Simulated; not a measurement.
The numbers below are computed, except where a source is named.
Correlation energies from several functionals, in hartree. Species: As22+ [Ne] 3s1; Cu [Ar] 3d10 4s1. Code: a radial shooting solver on a logarithmic mesh with Libxc functionals. Model: non-relativistic Kohn-Sham, exchange-only PBE, spin-polarised, spherical densities, point nucleus. Every spin shell is full or empty, so the densities are truly spherical. Functionals are evaluated on that one density, not self-consistently.

| functional | As22+ | Cu |
|---|---|---|
| PW92 | -1.2268 | -2.5410 |
| VWN5 | -1.2317 | -2.5531 |
| Wigner | -0.57028 | -1.5123 |
| AM05 | -1.1112 | -2.3377 |
| OP (B88) | -0.51544 | -1.3162 |
| TPSS | -0.45215 | -1.3412 |
| SCAN | -0.45456 | -1.3628 |
| r2SCAN | -0.45960 | -1.3702 |

Run times: of two timed runs behind this, the shorter took 0.16 s of wall time and the longer 0.29 s, on one thread (processor not recorded).
